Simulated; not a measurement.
Computed with an electronic-structure code on PBE0-D4/def2-TZVP structures; ΔE is electronic, products minus reactants. CCSD(T)/CBS is the MP2 limit (def2-TZVPP, def2-QZVPP) plus CCSD(T) − MP2 in def2-TZVPP, frozen cores. This one scheme is used for every species. Functionals use def2-TZVPP. B3LYP here is the variant with VWN-RPA as its local correlation; programs differ in this.

Reaction (formal exchange of groups at a B–N bond): `BN(B)C` + `BC1C[SiH2]1` → `BC1(B)C[SiH2]1` + `BNC`

Task: Is it downhill or uphill in electronic energy at CCSD(T)/CBS, and by how much? (Best estimate.)

Result: the program gave: Uphill: ΔE = +50.6 kJ/mol.

Task: What do these levels give: ωB97X-V, B2PLYP, PBE0, B3LYP, MP2/def2-TZVPP, HF/CBS(def2)? (An estimate is asked.)

Result: Computed: ωB97X-V 50.6, B2PLYP 53.4, PBE0 50.1, B3LYP 54.3, MP2/def2-TZVPP 50.6, HF/CBS(def2) 55.0 kJ/mol.

Largest T1 diagnostic among the species: 0.012.

In def2-TZVPP, CCSD(T) changes the Hartree–Fock value by −3.3 kJ/mol (the triples alone add −0.4 kJ/mol) and MP2 changes it by −4.3 kJ/mol.

Wall times of runs on species here (9 to 13 atoms): PBE0-D4/def2-TZVPP single point (4 runs), 0.85 to 4.2 s each; PBE0-D4/def2-TZVP vibrational analysis (3 runs), 28 s to 3.2 min each. They ran on 2 to 4 threads of various AMD EPYC and Arm Neoverse processors. The hosts were shared with other jobs. The program was a development build.
